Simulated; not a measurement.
Results of a calculation; reference values are marked as such.
Question: These are the eigenvalues of the occupied orbitals of an atom or ion with whole-number occupations (hartree). Code: a radial shooting solver on a logarithmic mesh with Libxc functionals. Model: scalar-relativistic Kohn-Sham, PBE, spin-polarised, spherical densities, point nucleus.

orbital  eigenvalue
1s up     -3627.134
1s down   -3627.130
2s up     -661.8743
2s down   -661.8616
2p up     -561.2323
2p down   -561.2203
3s up     -163.5757
3s down   -163.5658
3p up     -135.1311
3p down   -135.1204
3d up     -107.9555
3d down   -107.9424
4s up     -40.25385
4s down   -40.23742
4p up     -30.94270
4p down   -30.92724
4d up     -20.73672
4d down   -20.71909
4f up      -9.61113
4f down    -9.58990
5s up      -9.01688
5s down    -8.93841
5p up      -6.27479
5p down    -6.18220
5d up      -3.21834
5d down    -3.10690
6s up      -2.09069
6s down    -1.93841
6p up      -1.43807
5f up      -0.71855

Which element is it, and in what charge state? The configuration may be excited. Open shells, if any, are filled with parallel spins first.

Answer: Z = 86, radon, charge +3: Rn3+ in [Xe] 4f14 5d8 6s2 6p3 5f2. The list shows which subshells hold electrons but not how many an open one holds; the 1s level, -3627.1 hartree, gives Z - s = 85.2 by -(Z - s)^2/2, which with screening and relativity narrows Z to a few neighbours, and the depths of the outer levels then fix element, charge and occupations together.

Cost: the calculation behind this needed 0.26 s of wall time on one thread (processor not recorded).
